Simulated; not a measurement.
All-electron atom: Ds in [Rn] 5f14 6d9 7s1 (a chosen configuration; the ground configuration is not known).

Method: Dirac Kohn-Sham, BLYP, spin-unpolarised, spherical densities, finite nucleus; open shells fill j = l - 1/2 first; Fermi nuclear charge, rms radius 6.05 fm (estimated from 0.836 A^(1/3) + 0.57 fm); computed with a radial shooting solver on a logarithmic mesh with Libxc functionals.

Energy parts (hartree):
| part | energy |
|---|---|
| total | -45063.6703 |
| kinetic | 63032.2166 |
| electron-nucleus | -123606.7220 |
| Hartree | 16190.1740 |
| exchange-correlation | -679.3390 |

Orbitals (lengths in bohr, moments of r in powers of bohr):
orbital  occ.  eigenvalue (hartree)      <r^2>   <1/r>  small-component weight
1s1/2       2             -6695.864  0.0001504   177.5                1.96e-01
2s1/2       2             -1348.035   0.002141   47.26                4.83e-02
2p1/2       2             -1312.902   0.001388   47.81                4.89e-02
2p3/2       4             -953.2581   0.002537   28.14                3.74e-02
3s1/2       2             -358.9787    0.01411   16.64                1.69e-02
3p1/2       2             -341.7180    0.01234   16.67                1.70e-02
3p3/2       4             -255.1564    0.01831   11.44                1.36e-02
3d3/2       4             -227.8974    0.01342   11.34                1.35e-02
3d5/2       6             -212.7589    0.01495   10.53                1.28e-02
4s1/2       2             -101.1540    0.06356   7.087                6.56e-03
4p1/2       2             -92.73284    0.06174   7.012                6.49e-03
4p3/2       4             -68.26605    0.08600   5.230                5.17e-03
4d3/2       4             -55.09058    0.08192   5.062                4.94e-03
4d5/2       6             -51.06081    0.08889   4.773                4.67e-03
4f5/2       6             -33.74626    0.07670   4.557                4.31e-03
4f7/2       8             -32.57017    0.07978   4.449                4.20e-03
5s1/2       2             -25.50187     0.2480   3.266                2.45e-03
5p1/2       2             -21.77679     0.2580   3.164                2.35e-03
5p3/2       4             -14.88330     0.3571   2.472                1.81e-03
5d3/2       4              -9.44182     0.4076   2.265                1.57e-03
5d5/2       6              -8.45559     0.4438   2.146                1.46e-03
6s1/2       2              -4.29202      1.067   1.428                6.96e-04
6p1/2       2              -2.99781      1.240   1.312                6.02e-04
5f5/2       6              -2.11407     0.6491   1.751                1.02e-03
5f7/2       8              -1.91718     0.6828   1.704                9.81e-04
6p3/2       4              -1.65633      1.896   1.009                3.97e-04
7s1/2       1              -0.29067      8.154  0.4790                8.73e-05
6d3/2       4              -0.26061      4.031  0.7099                1.98e-04
6d5/2       5              -0.17269      5.032  0.6423                1.62e-04

The highest occupied level is 6d5/2 at -4.699 eV. The electron density at the nucleus is 2.918e+07 e/bohr^3. Summed over all electrons, <r^2> = 80.57 bohr^2, which gives a Langevin (diamagnetic) susceptibility term of -63.8 x 10^-6 cm^3/mol. The density falls to 0.001 e/bohr^3 at r = 4.48 bohr.

Cost: the run behind this needed 0.25 s on one thread (processor not recorded).
